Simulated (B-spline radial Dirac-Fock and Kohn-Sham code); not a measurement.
## Core-level shifts of actinium with charge state

These are calculated numbers from a radial atomic solver; the model is multi-electron Dirac-Fock with separately optimised hole states, Breit and Lamb-shift corrections added in first order. Each ion is free and in its tabulated ground configuration. No correlation.

Reference: Ac⁵²⁺, [Kr] 4d1, with L1 (2s) 22656.7 eV, L2 (2p1/2) 21891.9 eV, M1 (3s) 7698.1 eV, M2 (3p1/2) 7362.1 eV, N1 (4s) 3605.5 eV. Shifts from it, in eV (a dash: the subshell is empty, belongs to an open shell averaged over j, or its hole state is left out as unreliable):

| ion | configuration | L1 (2s) | L2 (2p1/2) | M1 (3s) | M2 (3p1/2) | N1 (4s) |
| --- | --- | --- | --- | --- | --- | --- |
| Ac⁵³⁺ | [Ar] 3d10 4s2 4p6 | +102.6 | +103.4 | +91.5 | +92.5 | +72.6 |
| Ac⁵⁴⁺ | [Ar] 3d10 4s2 4p5 | +205.7 | +208.1 | +182.4 | +183.8 | +140.8 |
| Ac⁵⁵⁺ | [Ar] 3d10 4s2 4p4 | +309.8 | +313.8 | +274.0 | +275.7 | +209.4 |
| Ac⁵⁶⁺ | [Ar] 3d10 4s2 4p3 | +414.8 | – | +366.2 | – | +278.4 |
| Ac⁵⁷⁺ | [Ar] 3d10 4s2 4p2 | ? | ? | ? | ? | ? |

Q: Give the missing shifts for Ac⁵⁷⁺.

A: L1 (2s) +520.7, L2 (2p1/2) +527.7, M1 (3s) +459.0, M2 (3p1/2) +461.5, N1 (4s) +347.8 (eV).
